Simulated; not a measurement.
Question: The mean radii <r> (bohr) of the occupied orbitals of an atom or ion are listed with their occupations. Method: non-relativistic Kohn-Sham, LDA (Slater exchange, Perdew-Wang correlation), spin-unpolarised, spherical densities, point nucleus; computed with a radial shooting solver on a logarithmic mesh with Libxc functionals.

| orbital | occ. | <r> |
|---|---|---|
| 1s | 2 | 0.01644 |
| 2s | 2 | 0.06881 |
| 2p | 6 | 0.05801 |
| 3s | 2 | 0.1713 |
| 3p | 6 | 0.1624 |
| 3d | 10 | 0.1406 |
| 4s | 2 | 0.3642 |
| 4p | 6 | 0.3633 |
| 4d | 10 | 0.3586 |
| 4f | 14 | 0.3432 |
| 5s | 2 | 0.7113 |
| 5p | 6 | 0.7303 |
| 5d | 2 | 0.7718 |

Name the element and its charge.

Answer: Z = 92, uranium, charge +22: U22+ in [Xe] 4f14 5d2. The 1s radius gives Z: for a bare nucleus <r> = 1.5/Z, 0.0163 bohr for Z = 92, and screening makes it slightly larger (0.01644 here). The occupations add up to 70, and the charge is Z minus that.

Run time: the calculation behind this took 0.13 s of wall time on one thread (processor not recorded).
